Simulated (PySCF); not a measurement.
C$_{4}$H$_{9}$O (SMILES CC(C)(C)[O]), doublet, geometry from GFN2-xTB.

Input for PySCF:
```python
from pyscf import gto, scf, mp

mol = gto.M(
    atom='''
C     1.101851    0.089524   -1.006600
C     0.017726   -0.037210    0.142734
C    -1.001386   -1.099861   -0.335568
C    -0.655913    1.351639    0.260624
O     0.674743   -0.392709    1.223802
H     0.601904    0.382948   -1.923436
H     1.832732    0.834838   -0.710337
H     1.592325   -0.871110   -1.125215
H    -1.450055   -0.807292   -1.280409
H    -1.778000   -1.195270    0.419622
H    -0.512698   -2.064113   -0.445493
H     0.073641    2.096590    0.566369
H    -1.104467    1.645022   -0.684019
H    -1.426992    1.295512    1.025368
''',
    basis='sto-3g',
    charge=0,
    spin=1,
    verbose=3,
)

mf = scf.UHF(mol)
mf.kernel()

pt = mp.MP2(mf, frozen=5)
pt.kernel()
print('E(MP2) = %.10f' % pt.e_tot)
```

Question: Give the nuclear repulsion energy at the level MP2/STO-3G run with PySCF.

Answer: 190.1548 Eh

Question: What is the computed SCF-reference dipole moment (MP2/STO-3G)?

Answer: 1.30 D

Question: Estimate the SCF-reference HOMO energy that MP2/STO-3G returns for this input.

Answer: -8.60 eV

Question: What is the computed total energy (MP2/STO-3G)?

Answer: -228.9089 Eh

Question: What SCF-reference <S^2> does MP2/STO-3G give?

Answer: 0.756

These values belong to the state on which the SCF converged, which isn't shown to be the lowest.
